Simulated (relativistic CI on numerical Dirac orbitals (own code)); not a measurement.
**Forbidden transitions in Rn²⁶⁺**

Computed by Dirac-Coulomb-Breit CI, orbitals from a KLI potential per configuration, QED by a radiative potential, unscaled Slater integrals (own radial code, finite nucleus).

Configurations in the expansion (outside the closed core [Ar] 3d10 4s2): 4p6 4d10 4f14, 4p6 4d10 4f13 5s, 4p6 4d10 4f12 5s2, 4p6 4d10 4f13 5p, 4p6 4d10 4f12 5s 5p, 4p6 4d10 4f12 5p2, 4p6 4d10 4f12 5s 5d, 4p6 4d10 4f13 5d, 4p6 4d10 4f12 5p 5d, 4p6 4d9 4f13 5s2, 4p6 4d9 4f14 5s, 4p6 4d10 4f13 5f, 4p6 4d10 4f13 6s, 4p6 4d9 4f13 5s 5p, 4p6 4d10 4f12 5d2, 4p6 4d10 4f13 6p, 4p6 4d9 4f14 5p, 4p6 4d9 4f13 5p2, 4p6 4d10 4f13 5g, 4p6 4d9 4f13 5s 5d, 4p6 4d10 4f13 6d, 4p6 4d9 4f13 5p 5d, 4p6 4d10 4f13 6f, 4p5 4d10 4f13 5s2, 4p6 4d10 4f13 7s, 4p6 4d8 4f14 5s2, 4p6 4d9 4f14 5d, 4p6 4d10 4f13 7p, 4p5 4d10 4f13 5s 5p, 4p6 4d8 4f14 5s 5p, 4p6 4d9 4f13 5d2, 4p5 4d10 4f14 5s, 4p6 4d9 4f14 5f, 4p5 4d10 4f13 5p2, 4p6 4d8 4f14 5p2, 4p5 4d10 4f13 5s 5d. Levels of other configurations are missing.

```
λ vac (Å)                           Lower                            Upper  Type   A (s⁻¹)  E lower (eV)  E upper (eV)
   251.45       4p6 4d10 4f13 5p 3G_4 [7]      4p6 4d10 4f12 5s2 1I_6 [22]    E2  3.70e+01       142.205       191.513
   265.50  4p6 4d10 4f12 5s 5p 5G°_6 [31]   4p6 4d10 4f12 5s 5p 5I°_8 [79]    E2  3.90e+04       226.311       273.009
   266.46  4p6 4d10 4f12 5s 5p 3K°_6 [57]  4p6 4d10 4f12 5s 5p 3K°_8 [128]    E2  2.21e+04       241.643       288.172
   288.06  4p6 4d10 4f12 5s 5p 3H°_6 [64]  4p6 4d10 4f12 5s 5p 3K°_8 [128]    E2  1.96e+04       245.131       288.172
   292.21  4p6 4d10 4f12 5s 5p 3I°_7 [33]   4p6 4d10 4f12 5s 5p 5I°_8 [79]    E2  1.10e+04       230.579       273.009
   292.21  4p6 4d10 4f12 5s 5p 3I°_7 [33]   4p6 4d10 4f12 5s 5p 5I°_8 [79]    M1  4.33e+05       230.579       273.009
   292.23  4p6 4d10 4f12 5s 5p 3K°_7 [65]  4p6 4d10 4f12 5s 5p 3K°_8 [128]    M1  4.38e+05       245.745       288.172
   312.34       4p6 4d10 4f13 5p 3F_2 [9]      4p6 4d10 4f12 5s2 3P_0 [20]    E2  5.57e+00       150.047       189.743
   358.34       4p6 4d10 4f13 5p 3G_4 [7]      4p6 4d10 4f12 5s2 3H_6 [10]    E2  1.91e-01       142.205       176.805
   842.97     4p6 4d10 4f12 5s2 3H_6 [10]      4p6 4d10 4f12 5s2 1I_6 [22]    M1  1.56e+03       176.805       191.513
   869.15     4p6 4d10 4f12 5s2 3P_1 [24]      4p6 4d10 4f12 5s2 1S_0 [30]    M1  1.92e+04       192.729       206.994
   1222.0     4p6 4d10 4f12 5s2 1D_2 [12]      4p6 4d10 4f12 5s2 3P_1 [24]    M1  1.92e+03       182.582       192.729
   1565.8     4p6 4d10 4f12 5s2 3H_5 [13]      4p6 4d10 4f12 5s2 1I_6 [22]    M1  1.83e+02       183.595       191.513
   1569.5      4p6 4d10 4f13 5s 3F°_4 [2]       4p6 4d10 4f13 5s 1F°_3 [5]    M1  3.14e+03        85.039        92.938
   1735.3      4p6 4d10 4f13 5s 3F°_3 [3]       4p6 4d10 4f13 5s 1F°_3 [5]    M1  1.07e+02        85.793        92.938
   1826.1     4p6 4d10 4f12 5s2 3H_6 [10]      4p6 4d10 4f12 5s2 3H_5 [13]    M1  4.21e+03       176.805       183.595
   1927.6      4p6 4d10 4f13 5s 3F°_3 [3]       4p6 4d10 4f13 5s 3F°_2 [4]    M1  2.66e+03        85.793        92.226
   4113.3     4p6 4d10 4f12 5s2 3P_2 [19]      4p6 4d10 4f12 5s2 3P_1 [24]    M1  1.79e+02       189.714       192.729
   4152.2     4p6 4d10 4f12 5s2 3P_0 [20]      4p6 4d10 4f12 5s2 3P_1 [24]    M1  1.91e+02       189.743       192.729
  16434.0      4p6 4d10 4f13 5s 3F°_4 [2]       4p6 4d10 4f13 5s 3F°_3 [3]    M1  3.12e+00        85.039        85.793
```

Terms are leading LS components. Brackets give the number of a level in order of energy, since labels repeat. The list gives strong lines, with weight on those to low levels, among the lowest 400 of 5256 levels, so that lines to higher ones, which can be the strongest, are missing. Levels whose partners in the same complex of configurations lie outside the list can be far off, and so can their lines. Rates are taken at the computed energies, electric ones in the length gauge.

At this charge transitions that keep the count of f electrons are usually good to a few per cent. Terms inside the open d or f shell come out 10 to 20 % too wide with unscaled integrals. Levels that differ in their count of f electrons can be misplaced by several ten thousand cm⁻¹, since the correlation energy of f electrons is missing or only estimated; rates across such gaps can be off by orders of magnitude.

(1) From the table, what is the radiative lifetime of 4p6 4d10 4f12 5s2 1I_6?

Results:

(1) The listed rates from this level add up to about 1.78e+03 s⁻¹, 100 % of its decay; with all channels τ = 5.61e-04 s.

LS names give the leading component of a level, which can be under half, so a name can repeat, a term be missing and a line seem to break the LS rules.

The run behind this took 6.7 s of wall time on one thread (processor not recorded).
